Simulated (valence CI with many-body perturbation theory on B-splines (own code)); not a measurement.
Rn V: electric-dipole lines

Level of theory: configuration interaction combined with many-body perturbation theory (CI+MBPT): four valence electrons over a frozen Dirac-Fock core [Xe] 4f14 5d10, radial functions for each j: 11 s, 11 p, 9 d, 7 f, 5 g, 2 h, 1 i, with the one-electron correlation potential Σ1, the two-electron term Σ2, the three-electron term Σ3, Breit, model QED; selected CI, second order for the rest, scaled by the run's own slope (own B-spline code, finite nucleus).

No measured spectrum was set against this ion. As an estimate, levels hold to about 250 cm⁻¹ or 0.2 % of their energy and the worst to 1 %, as in measured heavy ions of charge 2 to 7; those with d or f electrons hold less well. Core correlation moves these levels by up to 15000 cm⁻¹, and in measured spectra 5 to 20 % of such shifts remained as error; rates that hang on mixing are uncertain with them. The list stops below the first excitations out of the core.

Lines 101 to 150 of 229 in falling wavelength, among levels below 276310 cm⁻¹, chosen from the strongest by gf and those to the six lowest levels. Wavelengths and rates use the calculated energies, so an error of 400 cm⁻¹ moves a line at 1735 Å by 0.69 % and its rate by three times that or more. Electric multipoles are in the length gauge, E1 and E2 with the static RPA response of the core. Weak lines are less certain than strong ones. Lines between different terms over intervals too small for the method are left out, as are lines whose strength nearly cancels. The highest levels of a list are the least certain.

Levels are named by their leading jj configuration (3d3/2^4 stands for four electrons in 3d with j = 3/2), which in mixed levels can hold well under half, so a name can repeat and another be missing. Letters in brackets count levels of one name in rising energy.

| λ vac (Å) | Upper | Lower | A (s⁻¹) | S (a.u.) |
| --- | --- | --- | --- | --- |
| 1735 | (6s 6p1/2^2 6p3/2) J=1 | (6s^2 6p3/2^2) J=0 | 2.94e+05 | 2.27e-03 |
| 1695 | (5f5/2 6s^2 6p1/2) J=3 | (6s 6p1/2^2 6p3/2) J=2 | 8.53e+05 | 1.44e-02 |
| 1619 | (5f7/2 6s^2 6p3/2) J=2 | (6s^2 6p1/2 7s) J=1 | 6.27e+07 | 6.56e-01 |
| 1617 | (5f5/2 6s^2 6p3/2) J=4 | (6s^2 6p1/2 6d5/2) J=3 | 3.08e+06 | 5.79e-02 |
| 1602 | (5f7/2 6s^2 6p3/2) J=4 | (6s 6p1/2 6p3/2^2) J=3 | 1.95e+07 | 3.55e-01 |
| 1573 | (6s^2 6p1/2 7p3/2) J=2 | (6s 6p1/2 6p3/2^2) J=3 | 4.40e+08 | 4.23e+00 |
| 1572 | (5f7/2 6s^2 6p1/2) J=3 | (6s 6p1/2^2 6p3/2) J=2 | 4.33e+07 | 5.81e-01 |
| 1545 | (5f7/2 6s^2 6p3/2) J=2 | (6s^2 6p1/2 6d5/2) J=3 | 6.28e+06 | 5.71e-02 |
| 1543 | (5f7/2 6s^2 6p3/2) J=2 | (6s^2 6p1/2 6d5/2) J=2 | 1.44e+07 | 1.31e-01 |
| 1523 | (5f7/2 6s^2 6p3/2) J=3 | (6s 6p1/2 6p3/2^2) J=3 | 1.95e+07 | 2.38e-01 |
| 1503 | (5f5/2 6s^2 6p1/2) J=2 | (6s 6p1/2^2 6p3/2) J=2 | 5.12e+06 | 4.29e-02 |
| 1494 | (5f7/2 6s^2 6p3/2) J=2 | (6s^2 6p1/2 6d3/2) J=1 | 6.32e+06 | 5.20e-02 |
| 1491 | (5f5/2 6s^2 6p3/2) J=2 | (6s 6p1/2 6p3/2^2) J=3 | 2.27e+07 | 1.85e-01 |
| 1458 | (5f5/2 6s^2 6p3/2) J=3 | (6s 6p1/2 6p3/2^2) J=2 [a] | 4.76e+06 | 5.09e-02 |
| 1449 | (6s^2 6p1/2 7p3/2) J=2 | (6s^2 6p1/2 6d3/2) J=2 | 1.22e+08 | 9.12e-01 |
| 1414 | (6s^2 6p3/2 7p1/2) J=1 | (6s 6p1/2 6p3/2^2) J=2 [b] | 1.56e+08 | 6.54e-01 |
| 1402 | (6s^2 6p3/2 7p1/2) J=2 | (6s 6p1/2 6p3/2^2) J=2 [b] | 5.43e+07 | 3.70e-01 |
| 1399 | (6s^2 6p1/2 7p1/2) J=1 | (6s 6p1/2^2 6p3/2) J=1 | 5.73e+07 | 2.32e-01 |
| 1395 | (6s^2 6p1/2 7p3/2) J=1 | (6s 6p1/2 6p3/2^2) J=2 [a] | 4.18e+08 | 1.68e+00 |
| 1395 | (6s 6p1/2^2 6p3/2) J=1 | (6s^2 6p3/2^2) J=2 | 8.03e+06 | 3.23e-02 |
| 1392 | (6s^2 6p1/2 7p3/2) J=2 | (6s 6p1/2 6p3/2^2) J=2 [a] | 2.50e+07 | 1.67e-01 |
| 1379 | (5f5/2 6s^2 6p3/2) J=2 | (6s^2 6p1/2 6d3/2) J=2 | 2.17e+07 | 1.40e-01 |
| 1352 | (5f5/2 6s^2 6p3/2) J=4 | (6s 6p1/2 6p3/2^2) J=3 | 5.03e+06 | 5.52e-02 |
| 1345 | (6s^2 6p3/2 7p1/2) J=1 | (6s 6p1/2 6p3/2^2) J=1 [a] | 7.39e+07 | 2.66e-01 |
| 1301 | (5f7/2 6s^2 6p3/2) J=2 | (6s 6p1/2 6p3/2^2) J=3 | 1.77e+07 | 9.61e-02 |
| 1296 | (6s^2 6p1/2 7p1/2) J=0 | (6s 6p1/2^2 6p3/2) J=1 | 3.11e+08 | 3.34e-01 |
| 1290 | (6s^2 6p3/2 7p1/2) J=1 | (6s^2 6p1/2 7s) J=0 [b] | 2.14e+07 | 6.82e-02 |
| 1215 | (5f7/2 6s^2 6p3/2) J=2 | (6s^2 6p1/2 6d3/2) J=2 | 3.64e+07 | 1.61e-01 |
| 1214 | (6s^2 6p3/2 7p1/2) J=1 | (6s^2 6p1/2 7s) J=0 [a] | 1.50e+07 | 3.96e-02 |
| 1205 | (6s^2 6p3/2 7p1/2) J=1 | (6s^2 6p1/2 6d5/2) J=2 | 9.62e+07 | 2.49e-01 |
| 1197 | (6s^2 6p3/2 7p1/2) J=2 | (6s^2 6p1/2 6d5/2) J=3 | 1.08e+08 | 4.57e-01 |
| 1196 | (6s^2 6p3/2 7p1/2) J=2 | (6s^2 6p1/2 6d5/2) J=2 | 7.20e+07 | 3.04e-01 |
| 1169 | (6s^2 6p1/2 7p3/2) J=1 | (6s 6p1/2^2 6p3/2) J=1 | 4.02e+07 | 9.50e-02 |
| 1169 | (6s 6p1/2 6p3/2^2) J=2 [a] | (6s^2 6p3/2^2) J=2 | 7.32e+06 | 2.89e-02 |
| 1166 | (6s^2 6p3/2 7p1/2) J=2 | (6s^2 6p1/2 6d3/2) J=1 | 4.42e+07 | 1.73e-01 |
| 1140 | (6s 6p1/2^2 6d3/2) J=2 | (6s^2 6p1/2 6d5/2) J=3 | 1.10e+07 | 4.03e-02 |
| 1132 | (6s^2 6p1/2 6d3/2) J=2 | (6s^2 6p3/2^2) J=2 | 4.68e+05 | 1.68e-03 |
| 1129 | (6s^2 6p1/2 7p1/2) J=1 | (6s 6p1/2^2 6p3/2) J=2 | 4.30e+06 | 9.16e-03 |
| 1116 | (6s^2 6p1/2 6d3/2) J=1 | (6s^2 6p3/2^2) J=0 | 1.39e+07 | 2.85e-02 |
| 1112 | (6s 6p1/2^2 6d3/2) J=2 | (6s^2 6p1/2 6d3/2) J=1 | 6.45e+07 | 2.19e-01 |
| 1066 | (6s 6p1/2 6p3/2^2) J=3 | (6s^2 6p3/2^2) J=2 | 5.36e+07 | 2.25e-01 |
| 1065 | (6s 6p1/2^2 6p3/2) J=2 | (6s^2 6p1/2 6p3/2) J=2 | 9.20e+07 | 2.74e-01 |
| 1055 | (6s^2 6p1/2 7s) J=1 | (6s^2 6p3/2^2) J=0 | 8.64e+05 | 1.50e-03 |
| 1007 | (6s 6p1/2^2 6p3/2) J=2 | (6s^2 6p1/2 6p3/2) J=1 | 1.07e+08 | 2.69e-01 |
| 1005 | (5f5/2 6s^2 6p3/2) J=3 | (6s 6p1/2^2 6p3/2) J=2 | 3.15e+06 | 1.10e-02 |
| 995.6 | (6s 6p1/2 6p3/2^2) J=1 [a] | (6s^2 6p3/2^2) J=0 | 6.53e+07 | 9.55e-02 |
| 989.1 | (6s^2 6p3/2 7p1/2) J=2 | (6s^2 6p1/2 6d3/2) J=2 | 1.45e+07 | 3.46e-02 |
| 974.3 | (6s^2 6p1/2 7p3/2) J=1 | (6s 6p1/2^2 6p3/2) J=2 | 1.49e+08 | 2.04e-01 |
| 973.0 | (6s^2 6p1/2 7p3/2) J=2 | (6s 6p1/2^2 6p3/2) J=2 | 1.13e+07 | 2.58e-02 |
| 964.3 | (6s^2 6p1/2 6d3/2) J=1 | (6s^2 6p3/2^2) J=2 | 2.97e+05 | 3.95e-04 |

Timing: the run behind this took 7.8 min of wall time on one thread of Intel Xeon at 2.3 GHz. The host was shared, so the time is rough.
